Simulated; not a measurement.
Results of a calculation; reference values are marked as such.
Numerical settings for neutral einsteinium, [Rn] 5f11 7s2. Level of theory: Dirac Kohn-Sham, LDA (Slater exchange, Perdew-Wang correlation), spin-unpolarised, spherical densities, finite nucleus; open shells are shared between the two j in proportion to 2j + 1; Fermi nuclear charge, rms radius 5.85 fm (estimated from 0.836 A^(1/3) + 0.57 fm) (a radial shooting solver on a logarithmic mesh with Libxc functionals). The defaults (mesh step 0.008 in ln r, mesh end at 40 bohr or more with all orbitals vanishing there, Anderson mixing 0.5 over 9 steps, residual threshold near 1e-9 with the energy settled to 1e-9 hartree or 1e-11 of itself, here a cap of 95 iterations) give E = -33953.116 hartree and 5f7/2 at -3.819 eV in 16 iterations. Run on one thread of a shared host, so times are rough (Arm Neoverse V1): 0.22 s of CPU time, 0.22 s wall, 16 iterations on 2440 mesh points. Changes against that run (0 stands for a change within the tolerance of the run):

| setting | iterations | converged | E (mhartree) | e(5f7/2) (meV) | CPU (s) |
|---|---|---|---|---|---|
| mesh step in ln r 0.2 | 4 | no | diverged | - | 0.01 |
| mesh step in ln r 0.05 | 16 | yes | +0.738 | -0.0904 | 0.05 |
| mesh step in ln r 0.03 | 16 | yes | +0.0346 | -0.00425 | 0.07 |
| mesh end (bohr) 8 | 16 | yes | +11.4 | +462 | 0.2 |
| mesh end (bohr) 12 | 16 | yes | +0.177 | +17 | 0.2 |
| residual threshold 0.1 | 9 | yes | 0 | +2.51 | 0.16 |
| residual threshold 0.001 | 9 | yes | 0 | +2.51 | 0.16 |
| mixing 0.05 | 95 | no | 0 | -0.165 | 1.6 |
| linear mixing, mixing 1 | 95 | no | +6.91e+05 | -1.83e+06 | 5.5 |
| linear mixing, mixing 0.05 | 95 | no | +0.0444 | -13.7 | 1.1 |
| mixing history 20 | 19 | yes | 0 | 0 | 0.24 |
| iteration cap 3 | 3 | no | +154 | -3.04e+03 | 0.06 |

Settings that end as converged yet miss the energy by more than 1 mhartree: mesh end (bohr) 8 (+0.0114 hartree). A mesh that ends early acts as a hard wall.
